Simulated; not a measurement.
Reaction (redistribution): `C=[CH][GeH2][SiH3]` + `O[CH2][Zn][F]` → `C=[CH][GeH2][OH]` + `[F][Zn][CH2][SiH3]`

Calculated with an electronic-structure code (gas phase, PBE0-D4/def2-TZVP geometries, no zero-point term in ΔE). CBS: MP2 limit from def2 TZ/QZ plus the TZ coupled-cluster correction, frozen cores. DFT in def2-TZVPP. For Ge outer-core shells are correlated without core-valence functions, which leaves a few kJ/mol of doubt a bond. Scalar relativity is left out up to krypton. One conformer a species, not always the lowest.

`C=[CH][GeH2][SiH3]`:

Z-matrix (Å, degrees):
```
Ge
C 1 1.941
Si 1 2.383 2 110.5
H 1 1.541 2 108.1 3 -121.0
H 1 1.542 2 109.8 3 120.6
C 2 1.328 1 123.4 3 113.2
H 2 1.088 1 117.7 3 -65.5
H 3 1.488 1 109.9 2 57.1
H 3 1.487 1 110.8 2 177.1
H 3 1.487 1 110.1 2 -62.5
H 6 1.086 2 122.0 1 1.3
H 6 1.087 2 121.8 1 -178.9
```

`O[CH2][Zn][F]`:

Cartesian coordinates in Å:
```
O -0.711 0.990 0.927
C -0.625 0.018 -0.103
Zn 1.123 -0.843 -0.238
F 2.709 -1.593 -0.329
H -0.212 1.766 0.665
H -0.935 0.423 -1.073
H -1.349 -0.760 0.151
```

`C=[CH][GeH2][OH]`:

```xyz
10

C    -0.033   -0.687    1.511
C    -0.432   -0.912    0.265
Ge    0.083    0.253   -1.195
O     0.905    1.683   -0.512
H    -0.323   -1.334    2.335
H     0.607    0.156    1.759
H    -1.068   -1.769    0.055
H    -1.158    0.699   -1.999
H     1.129   -0.382   -2.122
H     0.290    2.292   -0.097
```

`[F][Zn][CH2][SiH3]`:

Cartesian coordinates in Å:
```
F -2.540 1.984 1.628
Zn -1.478 1.147 0.515
C -0.321 0.236 -0.709
Si 1.005 -0.773 0.130
H -0.941 -0.410 -1.338
H 0.137 0.988 -1.360
H 1.858 0.100 0.983
H 1.888 -1.462 -0.853
H 0.391 -1.810 1.004
```

Is it downhill or uphill in electronic energy at CCSD(T)/CBS, and by how much? (Estimate.)

The program gave: Downhill: ΔE = -1.49 eV.

What do these levels give: ωB97M-V, r2SCAN, MP2/def2-TZVPP, SCS-MP2/def2-TZVPP, MP2/def2-QZVPP, SCS-MP2/def2-QZVPP? (Best estimate.)

The program gave: ωB97M-V -1.46, r2SCAN -1.38, MP2/def2-TZVPP -1.64, SCS-MP2/def2-TZVPP -1.61, MP2/def2-QZVPP -1.63, SCS-MP2/def2-QZVPP -1.60 eV.

Largest T1 diagnostic among the species: 0.016.

From PBE to PBE0 (25 % exact exchange), in def2-TZVPP and without D4, ΔE moves by −0.12 eV.

Wall-clock times of runs on species here (7 to 12 atoms): PBE0-D4/def2-TZVPP single point (4 runs), 1.5 to 3.3 s each; B97M-V/def2-TZVPP single point, 4.8 s; wB97M-V/def2-TZVPP single point (4 runs), 6.5 to 11 s each; MP2/def2-QZVPP single point (2 runs), 17 to 30 s each; PBE0-D4/def2-TZVP vibrational analysis, 55 s; CCSD(T)/def2-TZVPP single point (2 runs), 1.8 to 2.1 min each. They ran on 4 threads of Arm Neoverse V2 or Intel Xeon Platinum 8259CL. The hosts were shared, so the times are rough. The program was a development build.
